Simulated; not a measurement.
All-electron atom: Bk III in [Rn] 5f9.

All-electron calculation, Dirac Kohn-Sham, LDA (Slater exchange, Perdew-Wang correlation), spin-unpolarised, spherical densities, point nucleus; open shells fill j = l - 1/2 first. Program: a radial shooting solver on a logarithmic mesh with Libxc functionals.

Energy parts (Ry):
part                        energy
total                  -64425.3531
kinetic                 81676.1423
electron-nucleus      -168829.4317
Hartree                 23753.8398
exchange-correlation    -1025.9035

Orbitals (lengths in bohr, moments of r in powers of bohr; <r^-3> diverges for s and p1/2; r(max) is where P^2 peaks):
orbital  occ.  eigenvalue (Ry)      <r^2>    r(max)  <r^-3>      <r>
1s1/2       2        -9696.497  0.0002241  0.007339       -  0.01258
2s1/2       2        -1848.988   0.003274   0.04466       -  0.05196
2p1/2       2        -1785.588   0.002230   0.03137       -  0.04177
2p3/2       4        -1418.287   0.003389   0.04099   42880  0.05271
3s1/2       2        -475.1684    0.02124    0.1265       -   0.1357
3p1/2       2        -446.4261    0.01898    0.1167       -   0.1271
3p3/2       4        -360.6157    0.02505    0.1357   10880   0.1467
3d3/2       4        -316.1977    0.01866    0.1038    1949   0.1261
3d5/2       6        -299.3489    0.02025    0.1088    1451   0.1318
4s1/2       2        -125.3513    0.09744    0.2807       -   0.2935
4p1/2       2        -112.2297    0.09657    0.2762       -   0.2910
4p3/2       4        -89.24409     0.1230    0.3126    2956   0.3291
4d3/2       4        -68.70088     0.1206    0.2994   503.0   0.3236
4d5/2       6        -64.56092     0.1288    0.3096   363.6   0.3346
4f5/2       6        -37.47298     0.1186    0.2596   92.80   0.3191
4f7/2       8        -36.34641     0.1225    0.2640   86.21   0.3244
5s1/2       2        -29.21167     0.4042    0.5746       -   0.6011
5p1/2       2        -23.91162     0.4340    0.5881       -   0.6214
5p3/2       4        -18.09517     0.5542    0.6617   743.7   0.7024
5d3/2       4        -10.40089     0.6819    0.7053   107.0   0.7746
5d5/2       6         -9.53824     0.7326    0.7289   75.90   0.8028
5f5/2       6         -1.34331      1.818    0.8919   9.393    1.211
5f7/2       3         -1.23584      1.967    0.9110   8.382    1.256
6s1/2       2         -5.02977      1.982     1.213       -    1.331
6p1/2       2         -3.48328      2.493     1.320       -    1.488
6p3/2       4         -2.58289      3.457     1.534   107.4    1.751

The highest occupied level is 5f7/2 at -16.815 eV. The density falls to 0.001 e/bohr^3 at r = 3.63 bohr. Summed over all electrons, <r^2> = 54.83 bohr^2, which gives a Langevin (diamagnetic) susceptibility term of -43.4 x 10^-6 cm^3/mol. For comparison, the ionisation energy in NIST's Atomic Spectra Database is 21.6 eV (semi-empirical). In exact Kohn-Sham theory the highest level is minus the ionisation energy, but local and semilocal functionals leave it too shallow, through self-interaction and a potential that decays too fast; potentials with the right tail come closer.

Beside tabulated values, note that spin-unpolarised runs miss the spin-polarisation part of the exchange energy of open shells.

Timing: the calculation behind this needed 0.18 s on one thread (processor not recorded).
